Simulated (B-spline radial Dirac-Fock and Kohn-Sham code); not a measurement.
## Electron momentum distribution of Ra⁹⁺: Compton profiles

System: the Ra⁹⁺ ion, configuration [Xe] 4f14 5d10 6s1.

Model: the impulse approximation on Dirac-Fock orbitals of the configuration average with a finite nucleus. Program: a radial B-spline solver. pz is in atomic units of momentum; subshell profiles are per electron, for a selection of subshells; open shells are spread over both j values by their weights.

```
  pz  J total  J 2p1/2   J 3s1/2   J 4p3/2   J 6s1/2
   0    6.672   0.0137    0.0623    0.0855     0.525
0.14    6.653   0.0137    0.0623    0.0855     0.510
 0.2    6.633   0.0137    0.0623    0.0855     0.494
0.28    6.596   0.0137    0.0622    0.0855     0.467
0.39    6.531   0.0137    0.0621    0.0855     0.418
0.54    6.420   0.0137    0.0620    0.0855     0.340
0.76    6.235   0.0137    0.0616    0.0855     0.226
 1.1    5.940   0.0137    0.0609    0.0852     0.105
 1.5    5.572   0.0137    0.0597    0.0844    0.0612
 2.1    4.860   0.0137    0.0573    0.0818    0.0561
 2.9    3.798   0.0137    0.0531    0.0746    0.0252
 4.1    2.788   0.0137    0.0454    0.0566   0.00704
 5.7    2.156   0.0137    0.0340    0.0300   0.00532
   8    1.450   0.0136    0.0196   0.00943   0.00111
  11   0.8647   0.0134   0.00867   0.00603  0.000749
  16   0.4440   0.0125   0.00480   0.00369  0.000188
  22   0.2328   0.0107   0.00431  0.000798  7.16e-05
  31   0.1047  0.00737   0.00169  0.000397  4.03e-05
  43  0.04441  0.00383  0.000282  0.000266  6.14e-06
  61  0.01680  0.00131  0.000150  7.49e-05  2.20e-06
```

J(0) = 6.672. The 5d5/2 subshell gives the largest part, 15 %.

Mean momentum ⟨p⟩ by subshell (a.u.): 1s1/2 102, 2s1/2 36.5, 2p1/2 47.5, 2p3/2 39.2, 3s1/2 18.2, 3p1/2 21.7, 3p3/2 19.2, 3d3/2 23.1, 3d5/2 22.3, 4s1/2 9.64, 4p1/2 10.9, 4p3/2 9.82, 4d3/2 11.0, 4d5/2 10.7, 4f5/2 11.5, 4f7/2 11.4, 5s1/2 4.61, 5p1/2 4.96, 5p3/2 4.51, 5d3/2 4.57, 5d5/2 4.43, 6s1/2 2.32.

Values without a named source are computed, but for edge energies of neutral atoms, which are taken from tables.
